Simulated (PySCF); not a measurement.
C₄H₁₀O₂Zn₂. Atoms are numbered in the order given.

```xyz
18

C     -2.6340    -0.3772    -2.5013
Zn    -1.5853    -0.1455    -0.8966
O     -0.5382    -0.0071     0.5766
C     -0.7078     0.8242     1.7276
C      0.4890     0.5768     2.6546
O      1.6897     0.6562     1.9683
Zn     1.5768    -0.0703     0.2751
C      2.0032    -0.7300    -1.5216
H     -3.5590    -0.9336    -2.2859
H     -2.9039     0.5988    -2.9328
H     -2.0520    -0.9395    -3.2478
H     -1.6607     0.5963     2.2410
H     -0.7225     1.8898     1.4238
H      0.4404     1.3271     3.4736
H      0.3377    -0.4187     3.1386
H      3.0363    -0.4893    -1.8178
H      1.3357    -0.2866    -2.2823
H      1.8888    -1.8255    -1.5816
```
Charge 0, spin multiplicity 1.

The structure is a stationary point at B3LYP-D3(BJ)/def2-SVP. Other conformers were not sampled.

These are M06-2X/def2-SVP (PySCF) values and carry that method's errors.

ESP charges are fitted to the potential on shells at 1.4 to 2.0 van der Waals radii. Atomic charges (e):

```tsv
atom	ESP fit	Mulliken	Löwdin	meta-Löwdin	IAO
C1	-1.05	(withheld)	-0.38	-0.76	-0.93
Zn2	0.90	(withheld)	0.77	1.18	1.30
O3	-0.59	-0.72	-0.44	-0.91	-0.97
C4	0.02	0.14	0.03	0.03	-0.05
C5	0.31	(withheld)	0.03	0.06	-0.01
O6	-0.74	-0.65	-0.47	-0.85	-0.90
Zn7	0.91	(withheld)	0.69	1.20	1.35
C8	-1.07	-0.46	-0.41	-0.79	-0.95
H9	0.23	0.07	0.03	0.10	0.14
H10	0.22	0.07	0.03	0.11	0.14
H11	0.24	0.08	0.03	0.11	0.14
H12	0.02	0.02	0.01	0.07	0.11
H13	0.04	0.02	0.00	0.07	0.10
H14	-0.01	(withheld)	0.01	0.07	0.10
H15	-0.04	(withheld)	-0.01	0.05	0.08
H16	0.22	(withheld)	0.03	0.10	0.13
H17	0.18	(withheld)	0.01	0.07	0.10
H18	0.20	(withheld)	0.02	0.09	0.12
```

Question: What belongs in the gaps? (The exact figures need the calculation; the answer reports its results.)

Answer: 
- C1, Mulliken: -0.41
- Zn2, Mulliken: 0.75
- C5, Mulliken: 0.21
- Zn7, Mulliken: 0.75
- H14, Mulliken: 0.01
- H15, Mulliken: 0.00
- H16, Mulliken: 0.06
- H17, Mulliken: 0.02
- H18, Mulliken: 0.05
